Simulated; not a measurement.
Species: Po67+. Configuration: [Ne] 3s2 3p5.

Method: scalar-relativistic Kohn-Sham, PBE, spin-unpolarised, spherical densities, point nucleus; computed with a radial shooting solver on a logarithmic mesh with Libxc functionals.

Energy parts (eV):
| part | energy |
|---|---|
| total | -461304.05 |
| kinetic | 542411.48 |
| electron-nucleus | -1042251.03 |
| Hartree | 44021.46 |
| exchange-correlation | -5485.96 |

Orbitals (lengths in bohr, moments of r in powers of bohr; <r^-3> diverges for s and p1/2; r(90%) holds 90 % of the orbital's charge):
orbital,occ.,eigenvalue (eV),<r>,r(90%),<r^4>,<r^-3>
1s,2,-98866.08,0.01552,0.0285,3.124e-07,-
2s,2,-22242.84,0.06479,0.101,0.00004268,-
2p,6,-19789.21,0.05901,0.0961,0.00003550,33200
3s,2,-8787.573,0.1581,0.230,0.001196,-
3p,5,-8074.417,0.1576,0.234,0.001252,9197

The highest occupied level is 3p at -8074.4 eV. For comparison, the ionisation energy in NIST's Atomic Spectra Database is 7950 eV (theoretical). In exact Kohn-Sham theory the highest level is minus the ionisation energy; the functional's error, spin-orbit coupling or QED terms that a run lacks, the filling of open shells and the uncertainty of a tabulated value can all part the two. The density falls to 0.001 e/bohr^3 at r = 0.50 bohr.

Beside tabulated values, note that spin-unpolarised runs miss the spin-polarisation part of the exchange energy of open shells, and scalar-relativistic runs lack spin-orbit coupling.

Timing: the calculation behind this took 0.06 s of wall time on one thread (processor not recorded).
